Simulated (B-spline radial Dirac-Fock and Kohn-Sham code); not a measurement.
**Photoabsorption cross section of No²⁺ by shell**

System: the No²⁺ ion, [Rn] 5f14.

Input of the calculation (task.json; shells as n, l, electrons):

```json
{"items": [{
  "Z": 102,
  "q": 2,
  "cfg": [[1, 0, 2], [2, 0, 2], [2, 1, 6], [3, 0, 2], [3, 1, 6], [3, 2, 10], [4, 0, 2], [4, 1, 6], [4, 2, 10], [4, 3, 14], [5, 0, 2], [5, 1, 6], [5, 2, 10], [5, 3, 14], [6, 0, 2], [6, 1, 6]],
  "A": 259,
  "rrms": 5.8989,
  "do": ["binding", "quiet", "photo", "scan"],
  "hv": [21.22, 85.3, 147.0, 200, 800, 2984.4, 8047.8, 15000, 16000.0, 16100.0, 17479.3, 21300.0, 27200.0, 27300.0, 36500.0, 59318.2]
}]}
```

Run with: `python xray_run.py task.json out`

Model: a relativistic central-field model (Hartree-Slater potential of the initial state, Latter tail, multipole expansion of the photon field, Dirac-Fock thresholds). Program: a B-spline atomic structure program.

Computed thresholds (eV): K 149220.1, L1 29250.9, L2 28276.1, L3 21870.3, M1 7704.0, M2 7258.6, M3 5731.8, M4 5050.4, M5 4764.8, N1 2123.0, N2 1914.9, N3 1493.4, N4 1168.6, N5 1094.6, N6 665.5, N7 645.2, O1 513.8, O2 425.6, O3 316.9, O4 187.0, O5 170.8, O6 26.14, O7 23.88, P1 88.08, P2 59.55, P3 41.97.

```csv
photon energy (eV),total (b),K (%),L (%),M (%),N (%),O (%),P (%)
85.3,2.488e+07,–,–,–,–,93.3,6.7
147,9.470e+06,–,–,–,–,95.5,4.5
200,3.543e+06,–,–,–,–,94.0,6.0
800,4.200e+06,–,–,–,82.7,16.7,0.6
2984.4,475200,–,–,–,83.4,15.9,0.8
8047.8,173600,–,–,73.9,21.0,4.8,0.4
15000,36390,–,–,73.7,20.7,5.0,0.5
16000,30900,–,–,73.7,20.7,5.1,0.5
16100,30420,–,–,73.7,20.7,5.1,0.5
17479.3,24680,–,–,73.7,20.7,5.1,0.6
21300,14870,–,–,73.6,20.6,5.2,0.6
27200,17690,–,55.4,32.8,9.2,2.3,0.3
27300,17510,–,55.4,32.8,9.2,2.3,0.3
36500,13900,–,73.5,19.4,5.4,1.4,0.2
59318.2,3999,–,74.3,18.9,5.3,1.4,0.2
```
